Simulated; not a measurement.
A set of 12 reactions (ligand exchange), with CCSD(T)/CBS values in kJ/mol:

```
                                                              reaction      ΔE
     `CC(C)[Si]Cl` + `[SiH3]N[SiH3]` → `[SiH3]N([SiH3])[Si]Cl` + `CCC`  -134.4
                      `[NH2][AlH][Br]` + `BS` → `B[S][AlH][NH2]` + HBr    67.8
              `[F][Al]([Cl])[GeH3]` + HCl → `[F][Al]([Cl])[Cl]` + GeH₄  -119.4
                   `B[SiH2]N[SiH3]` + `OCO` → `BOCO` + `[SiH3]N[SiH3]`  -164.1
`[NH]=[W](=[NH])([NH2])[OH]` + HCl → `[NH]=[W](=[NH])([OH])[Cl]` + NH₃   -63.5
`C#[C][Zr]([OH])([OH])[Cl]` + H₂S → `[OH][Zr]([OH])([SH])[Cl]` + `C#C`   -66.0
           `C#CO[SiH2]F` + `N[SiH](O)O` → `O[SiH](O)N[SiH2]F` + `C#CO`    25.9
                       `B[SiH2]N[SiH3]` + H–F → `B[SiH2]F` + `N[SiH3]`   -70.2
                  `[SiH3]N[SiH2][SeH]` + H–F → `F[SiH2]N[SiH3]` + H₂Se   -80.3
                      `N[SiH](C=O)CCl` + HBr → `N[SiH](Br)C=O` + `CCl`  -110.4
       `CN([SiH3])B[SiH3]` + `O[SiH3]` → `[SiH3]BO[SiH3]` + `CN[SiH3]`    12.8
                           `BB(C)C` + `O[SiH3]` → `CB(C)O[SiH3]` + BH₃  -148.9
```

Gas-phase electronic energies from the program, PBE0-D4/def2-TZVP geometries. CCSD(T)/CBS is the MP2 limit (def2-TZVPP, def2-QZVPP) plus CCSD(T) − MP2 in def2-TZVPP, frozen cores. This one scheme is used for every species. DFT in def2-TZVPP. B3LYP here is the variant with VWN-RPA as its local correlation; programs differ in this. def2 core potentials past Kr. For Br, Ge, Se, W, Zr outer-core shells are correlated without core-valence functions, which leaves a few kJ/mol of doubt a bond. Scalar relativity is left out up to krypton. One conformer a species, not always the lowest.

(1) Give the mean, mean absolute and largest difference (level minus CCSD(T)/CBS, kJ/mol) for: PBE-D4, r2SCAN-D4, PBE0-D4, B3LYP-D4, ωB97M-V, B2PLYP, r2SCAN, B3LYP, HF/def2-TZVPP, MP2/def2-TZVPP, SCS-MP2/def2-TZVPP, HF/def2-QZVPP, MP2/def2-QZVPP, HF/CBS(def2). (Estimate.)

The largest T1 diagnostic in the set is 0.020, for `[NH]=[W](=[NH])([NH2])[OH]` (customary mark 0.02).

CCSD(T)/CBS is a level of theory with its own doubt, and the functionals carry their triple-zeta basis error, so these figures describe this set and don't rank the functionals.

## Answers

(1) Computed: 
| level | mean | mean absolute | largest |
| --- | --- | --- | --- |
| PBE-D4 | 3.4 | 5.7 | 18.3 |
| r2SCAN-D4 | -1.8 | 3.3 | 7.4 |
| PBE0-D4 | 2.0 | 4.1 | 11.0 |
| B3LYP-D4 | -2.1 | 2.4 | -6.2 |
| ωB97M-V | -1.9 | 3.0 | -7.7 |
| B2PLYP | -3.7 | 5.3 | -13.3 |
| r2SCAN | -2.1 | 4.0 | -9.4 |
| B3LYP | -3.3 | 6.8 | -18.0 |
| HF/def2-TZVPP | -8.7 | 14.2 | -30.2 |
| MP2/def2-TZVPP | -2.4 | 3.9 | -10.7 |
| SCS-MP2/def2-TZVPP | -3.3 | 5.3 | -8.8 |
| HF/def2-QZVPP | -9.3 | 14.8 | -31.3 |
| MP2/def2-QZVPP | -2.6 | 4.2 | -11.9 |
| HF/CBS(def2) | -9.4 | 14.9 | -31.5 |

Wall-clock times of runs on species here (2 to 15 atoms): PBE0-D4/def2-TZVPP single point (42 runs), 0.15 to 14 s each on 2 to 4 threads, plus one NVIDIA H100 GPU for 2 of the runs; r2SCAN-D4/def2-TZVPP single point (42 runs), 0.45 to 18 s each on 2 to 4 threads, plus one NVIDIA H100 GPU for 2 of the runs; CCSD(T)/def2-QZVPP single point (18 runs), 0.75 to 49 s each on 2 to 4 threads, plus one NVIDIA H100 GPU for 4 of the runs; PBE0-D4/def2-TZVP vibrational analysis (34 runs), 1.2 s to 5.7 min each on 2 to 4 threads, plus one NVIDIA H100 GPU for 2 of the runs. They ran on various AMD EPYC, Arm Neoverse and Intel Xeon processors (where recorded). Some hosts and some GPUs were shared, so the times are rough. The program was a development build.
